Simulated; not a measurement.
Polarisabilities and homonuclear dispersion coefficients (atomic units). Code: a radial shooting solver on a logarithmic mesh with Libxc functionals. Model: scalar-relativistic Kohn-Sham, LDA (Slater exchange, Perdew-Wang correlation), spin-polarised, spherical densities, finite nucleus; open shells are filled with parallel spins first (spin-orbit coupling, left out, can overturn this in heavy ions); Fermi nuclear charge, rms radius of each element as measured or else 0.836 A^(1/3) + 0.57 fm. Response by self-consistent Sternheimer equations with the Hartree and adiabatic LDA kernel, the relativistic mass of each level held fixed and spin-orbit coupling left out. For heavy and open-shell atoms this level of theory can miss by tens of per cent. "Uncoupled" leaves out the induced potential. Quadrupole and octupole values are given only where no p, d or f shell is open.

[
 {"species": "Ni3+", "configuration": "[Ar] 3d7", "alpha1 (bohr^3)": "1.788", "alpha1, uncoupled": "2.200", "alpha2 (bohr^5)": "-", "alpha3 (bohr^7)": "-", "C6": "4.253", "C8": "-", "recommended alpha1": "-"},
 {"species": "In", "configuration": "[Kr] 4d10 5s2 5p1", "alpha1 (bohr^3)": "73.22", "alpha1, uncoupled": "104.7", "alpha2 (bohr^5)": "-", "alpha3 (bohr^7)": "-", "C6": "733.2", "C8": "-", "recommended alpha1": "65 +/- 4"},
 {"species": "Ac2+", "configuration": "[Rn] 7s1", "alpha1 (bohr^3)": "49.94", "alpha1, uncoupled": "70.93", "alpha2 (bohr^5)": "4624", "alpha3 (bohr^7)": "9816", "C6": "459.9", "C8": "36960", "recommended alpha1": "-"},
 {"species": "Sg+", "configuration": "[Rn] 5f14 6d3 7s2", "alpha1 (bohr^3)": "34.99", "alpha1, uncoupled": "66.77", "alpha2 (bohr^5)": "-", "alpha3 (bohr^7)": "-", "C6": "377.8", "C8": "-", "recommended alpha1": "-"},
 {"species": "Rn", "configuration": "[Rn]", "alpha1 (bohr^3)": "35.63", "alpha1, uncoupled": "60.15", "alpha2 (bohr^5)": "305.3", "alpha3 (bohr^7)": "5701", "C6": "440.4", "C8": "19500", "recommended alpha1": "35 +/- 2"},
 {"species": "Gd3+", "configuration": "[Xe] 4f7", "alpha1 (bohr^3)": "5.786", "alpha1, uncoupled": "10.86", "alpha2 (bohr^5)": "-", "alpha3 (bohr^7)": "-", "C6": "32.34", "C8": "-", "recommended alpha1": "-"}
]

Recommended values: Schwerdtfeger and Nagle, table of static dipole polarisabilities (2023 update), measured or computed.

Cost: 6 timed runs behind this took 1.3 to 4.4 s of wall time each (median 3.1 s), on one thread (processor not recorded).
